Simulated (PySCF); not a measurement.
fluoro(fluorosilyloxy)silane (F2H4OSi2), SMILES F[SiH2]O[SiH2]F. Atoms are numbered in the order given.

```xyz
9

Si    -1.5421     0.3402    -0.3062
F     -1.9170    -0.5924     0.9630
O      0.0000     0.0000    -0.7705
Si     1.5421    -0.3402    -0.3062
F      1.9170     0.5924     0.9630
H     -1.6495     1.7547     0.1249
H     -2.4506    -0.0074    -1.4233
H      2.4506     0.0074    -1.4233
H      1.6495    -1.7547     0.1249
```

Geometry: PBE0-D3(BJ)/def2-SVP. Other conformers were not sampled.

Calculation: PySCF with PBE/def2-TZVP.

ESP charges are fitted to the potential on shells at 1.4 to 2.0 van der Waals radii. Atomic charges (e):

```csv
atom,IAO,meta-Löwdin,ESP fit
Si1,1.24,1.10,?
F2,-0.52,-0.48,?
O3,-0.85,-0.79,?
Si4,1.24,1.10,?
F5,-0.52,-0.48,?
H6,-0.15,-0.11,?
H7,-0.15,-0.11,?
H8,-0.15,-0.11,?
H9,-0.15,-0.11,?
```

**Question.** Fill in the missing entries. (An estimate is asked for; the answer gives what the named calculation found.)

**Answer.** 
- Si1, ESP fit: 0.55
- F2, ESP fit: -0.24
- O3, ESP fit: -0.35
- Si4, ESP fit: 0.55
- F5, ESP fit: -0.24
- H6, ESP fit: -0.06
- H7, ESP fit: -0.07
- H8, ESP fit: -0.07
- H9, ESP fit: -0.06

Computed Mayer and Wiberg (Löwdin basis) orders of the bonds:
```
bond    Mayer  Wiberg
------  -----  ------
Si1–F2   1.14    1.75
Si1–O3   1.19    1.60
O3–Si4   1.19    1.60
Si4–F5   1.14    1.75
Si1–H6   0.92    0.94
Si1–H7   0.93    0.95
Si4–H8   0.93    0.95
Si4–H9   0.92    0.94
```
